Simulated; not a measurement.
Computed with an electronic-structure code on PBE0-D4/def2-TZVP structures; ΔE is electronic, products minus reactants. CCSD(T)/CBS adds triple-zeta CCSD(T) − MP2 to the extrapolated MP2 energy (def2 sets, frozen cores). DFT in def2-TZVPP. For As outer-core shells are correlated without core-valence functions, which leaves a few kJ/mol of doubt a bond. Scalar relativity is left out up to krypton. Each species was taken in one conformer, which may not be the lowest.

`B[SiH](C)BF` + arsine → `FB[AsH2]` + `B[SiH2]C`  (cleavage of the B–Si bond)

CCSD(T)/CBS gives -8.5 kcal/mol.

Question: Another level gave -10.1 kcal/mol. Which?
A. CCSD/def2-TZVPP
B. PBE/def2-TZVPP
C. r2SCAN/def2-TZVPP
D. HF/def2-TZVPP

Answer: D. HF/def2-TZVPP -10.1, r2SCAN -7.5, PBE -6.3, CCSD/def2-TZVPP -8.7 kcal/mol.

Largest T1 diagnostic among the species: 0.014.

From PBE to PBE0 (25 % exact exchange), in def2-TZVPP and without D4, ΔE moves by −1.2 kcal/mol.

CCSD(T)/CBS has its own doubt, a few kJ/mol and more with outer-core shells, so smaller differences from it don't rank the levels.

Wall-clock times of runs on species here: PBE0-D4/def2-TZVP vibrational analysis (3 runs), 4.7 to 82 s each. They ran on 2 threads of Arm Neoverse V2 (where recorded). Some shared hosts; development build.
